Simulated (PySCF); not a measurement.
Caution: the restricted solution is unstable towards spin-unrestricted or complex orbitals, so a lower solution exists.

CNS, SMILES `[C-]#[N+][S+]` (charge 1, multiplicity 1)

Calculation: B3LYP-D3(BJ)/def2-TZVP (PySCF 2.14.0).

The HOMO comes out as -15.08 eV and the LUMO is -13.92 eV. The HOMO–LUMO gap is 1.16 eV, the total energy is -490.5972 Ha and the cost is roughly 5 core-seconds.

```xyz
3

C     -1.3346    -0.0020     0.0000
N     -0.0991     0.0026     0.0000
S      1.4337    -0.0006     0.0000
```
Charge +1, spin multiplicity 1.
